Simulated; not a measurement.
Es I, configuration [Rn] 5f11 7s2. Method: Dirac Kohn-Sham, PBEsol, spin-unpolarised, spherical densities, finite nucleus; open shells fill j = l - 1/2 first; Fermi nuclear charge, rms radius 5.85 fm (estimated from 0.836 A^(1/3) + 0.57 fm); computed with a radial shooting solver on a logarithmic mesh with Libxc functionals.

Spin-orbit splittings of the eigenvalues, e(l+1/2) - e(l-1/2), with zeta = 2 splitting/(2l+1) and mean radii in bohr:

shell  occ.  splitting (eV)  zeta (eV)  <r> j=l-1/2  <r> j=l+1/2
2p        6            5546       3697      0.04025      0.05149
3p        6            1302      868.1       0.1229       0.1430
3d       10           252.3      100.9       0.1227       0.1285
4p        6           352.0      234.6       0.2809       0.3194
4d       10           62.85      25.14       0.3133       0.3244
4f       14           17.35      4.956       0.3076       0.3129
5p        6           90.49      60.32       0.5963       0.6776
5d       10           13.41      5.364       0.7428       0.7709
5f       11           1.774     0.5070        1.143        1.197
6p        6           13.73      9.154        1.432        1.721
6d        0          0.3932     0.1573        3.668        4.253

The run behind this took 0.25 s of wall time on one thread (processor not recorded).
